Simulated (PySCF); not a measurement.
Screening by computed properties: pick the candidate that meets the target.

Each SMILES stands for a single optimised conformer of the isolated species, non-relativistic unless stated; the electronic structure was computed with PySCF and density fitting.

The conformers computed, where there is a choice (atom-mapped SMILES and torsion angles):
- `[CH2:1]=[CH:2][S:3](=[O:4])(=[O:5])[O:6][CH3:7]`: C1–C2–S3–O4 -144°, C2–S3–O6–C7 86°
- `[CH3:1][S:2][Si@:3]([NH2:4])([C:5]#[N:6])[CH2:7][SiH2:8][C:9]#[N:10]`: C1–S2–Si3–N4 52°, S2–Si3–C7–Si8 -57°, Si3–C7–Si8–C9 -51°, H–N4–Si3–S2 -73°, H–N4–Si3–S2 75°
- `[CH3:1][CH2:2][P@@:3](=[O:4])([CH2:5][OH:6])[CH2:7][C:8]#[N:9]`: C1–C2–P3–O4 -56°, C2–P3–C5–O6 -80°, C2–P3–C7–C8 -57°, H–O6–C5–P3 -46°
- `[CH3:1][N:2]([CH3:3])[c:4]1[cH:5][n:6][cH:7][p:8][c:9]1[C:10]#[N:11]`: C1–N2–C4–C5 18°
- `[CH3:1][O:2][C:3]([CH3:4])([CH3:5])[O:6][SiH2:7][S:8][CH3:9]`: C1–O2–C3–C4 173°, O2–C3–O6–Si7 -47°, C3–O6–Si7–S8 180°, O6–Si7–S8–C9 -46°
- `[SiH3:1][CH2:2][Si:3]1([Cl:4])[CH:5]=[CH:6][CH:7]=[CH:8]1`: Si1–C2–Si3–Cl4 -67°
- `[F:1][C:2]([F:3])([F:4])[S:5][C:6]([F:7])([F:8])[F:9]`: F1–C2–S5–C6 48°, C2–S5–C6–F7 -73°

Question: Wanted: HOMO energy between -7.6 eV and -6.8 eV (PBE0/pcSseg-1) and smallest rotational constant above 0.54 GHz (GFN2-xTB), at GFN2-xTB geometries. Which candidate meets both?
A. `Cl[Si]1(C=CC=C1)C[SiH3]`
B. `O(C)S(C=C)(=O)=O`
C. `CN(C)c1cncpc1C#N`
D. `CS[Si@](N)(C#N)C[SiH2]C#N`
E. `CC(C)(OC)O[SiH2]SC`
F. `CC[P@@](=O)(CO)CC#N`

Answer: A. Computed values:
```
                  species  HOMO energy  smallest rotational constant
         O(C)S(C=C)(=O)=O     -8.76 eV                     1.725 GHz
      CC[P@@](=O)(CO)CC#N     -7.86 eV                     0.937 GHz
CS[Si@](N)(C#N)C[SiH2]C#N     -7.27 eV                     0.506 GHz
  Cl[Si]1(C=CC=C1)C[SiH3]     -6.86 eV                     0.695 GHz
       CC(C)(OC)O[SiH2]SC     -6.64 eV                     0.632 GHz
         CN(C)c1cncpc1C#N     -6.54 eV                     0.577 GHz
```

Question: Wanted: dipole moment between 1.6 D and 4 D (PBE0/pcSseg-1) and HOMO–LUMO gap above 7.9 eV (PBE0/pcSseg-1), at GFN2-xTB geometries. Which candidate meets both?
A. `FC(F)(F)SC(F)(F)F`
B. `[P@](CC)(=O)(CC#N)CO`
C. `COC(C)(C)O[SiH2]SC`
D. `C=CS(=O)(=O)OC`
E. `CN(C)C1=CN=CP=C1C#N`
F. `C[Si](C)(Cl)Cl`
G. `CS[Si@](N)(C#N)C[SiH2]C#N`

Answer: F. Computed values:
```csv
species,dipole moment,HOMO–LUMO gap
FC(F)(F)SC(F)(F)F,0.59 D,7.71 eV
[P@](CC)(=O)(CC#N)CO,1.16 D,7.99 eV
CS[Si@](N)(C#N)C[SiH2]C#N,2.10 D,6.27 eV
C[Si](C)(Cl)Cl,2.37 D,9.71 eV
COC(C)(C)O[SiH2]SC,2.97 D,7.14 eV
C=CS(=O)(=O)OC,4.41 D,7.53 eV
CN(C)C1=CN=CP=C1C#N,4.59 D,4.06 eV
```

Run times: 8 timed runs behind this (PBE0/pcSseg-1 NMR shielding; inputs of 9 to 23 atoms) needed 17 s to 3.2 min of wall time each (median 55 s), on one thread of various Arm Neoverse and Intel Xeon processors (where recorded). Some hosts were shared with other jobs.
